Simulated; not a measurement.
Reaction (cleavage of the Si–B bond): `B[SiH](C)Cl` + `OC=S` → `C[SiH](Cl)OC=S` + BH₃

Gas-phase electronic energies from the program, PBE0-D4/def2-TZVP geometries. CCSD(T)/CBS adds triple-zeta CCSD(T) − MP2 to the extrapolated MP2 energy (def2 sets, frozen cores). This one scheme is used for every species. Functionals use def2-TZVPP. B3LYP here is the variant with VWN-RPA as its local correlation; programs differ in this. Each species was taken in one conformer, which may not be the lowest.

`B[SiH](C)Cl`:

```xyz
10

B     1.155    1.342    0.568
Si    0.034    0.171   -0.603
C    -0.690   -1.375    0.137
Cl   -1.483    1.583   -0.866
H     1.946    2.108    0.104
H     0.953    1.382    1.746
H     0.583   -0.122   -1.954
H    -1.153   -1.162    1.102
H    -1.443   -1.808   -0.525
H     0.097   -2.121    0.290
```

`OC=S`:

Z-matrix (Å, degrees):
```
C
O 1 1.332
S 1 1.605 2 123.8
H 1 1.094 2 113.9 3 180.0
H 2 0.965 1 110.0 3 -180.0
```

`C[SiH](Cl)OC=S`:

Cartesian coordinates in Å:
```
C -1.333 0.830 -1.080
Si -0.594 -0.121 0.310
Cl -0.545 0.990 2.034
O 0.970 -0.486 -0.139
C 2.007 -0.831 0.618
S 3.412 -1.352 0.037
H -2.371 1.085 -0.857
H -1.308 0.233 -1.995
H -0.776 1.753 -1.250
H -1.293 -1.383 0.631
H 1.830 -0.719 1.691
```

BH₃:

```xyz
4

B     0.000    0.000    0.000
H     0.695    0.956    0.168
H    -0.991   -0.140    0.651
H     0.296   -0.816   -0.819
```

```
             level  ΔE (kJ/mol)  difference from CCSD(T)/CBS
            PBE-D4        -93.1                         25.4
           PBE0-D4       -102.3                         16.2
           ωB97M-V       -119.2                         -0.7
            B2PLYP       -120.2                         -1.7
               PBE        -89.4                         29.1
            r2SCAN       -109.2                          9.3
              PBE0        -98.8                         19.7
             B3LYP       -112.5                          6.0
     HF/def2-TZVPP       -135.1                        -16.6
    MP2/def2-TZVPP       -127.6                         -9.1
   CCSD/def2-TZVPP       -120.3                         -1.8
     HF/def2-QZVPP       -136.5                        -18.0
    MP2/def2-QZVPP       -127.8                         -9.3
SCS-MP2/def2-QZVPP       -128.3                         -9.8
      HF/CBS(def2)       -136.6                        -18.1
    CCSD/CBS(def2)       -119.8                         -1.3
       CCSD(T)/CBS       -118.5                            0
```

Largest T1 diagnostic among the species: 0.018.

In def2-TZVPP, CCSD(T) changes the Hartree–Fock value by +16.1 kJ/mol (the triples alone add +1.3 kJ/mol) and MP2 changes it by +7.5 kJ/mol. The D4 term adds −5.6 kJ/mol with B3LYP and −3.4 kJ/mol with PBE0; it sums over pairs of atoms, weighted by their polarisabilities, and B3LYP, whose exchange is more repulsive, gets the larger term.

CCSD(T)/CBS has its own doubt, a few kJ/mol and more with outer-core shells, so smaller differences from it don't rank the levels.

Wall-clock times of runs on species here (4 to 11 atoms): PBE-D4/def2-TZVPP single point (4 runs), 0.65 to 3.5 s each on 2 to 4 threads; B97M-V/def2-TZVPP single point (3 runs), 1.1 to 12 s each on 2 threads; wB97M-V/def2-TZVPP single point (4 runs), 1.5 to 16 s each on 2 to 4 threads; PBE0-D4/def2-TZVP vibrational analysis (3 runs), 3.5 s to 2.7 min each on 2 threads; MP2/def2-QZVPP single point (2 runs), 27 to 28 s each on 2 to 4 threads; CCSD(T)/def2-TZVPP single point (4 runs), 0.85 s to 3 min each on 2 to 4 threads. They ran on various Arm Neoverse and Intel Xeon processors (where recorded). Some hosts were shared, and the program was a development build.
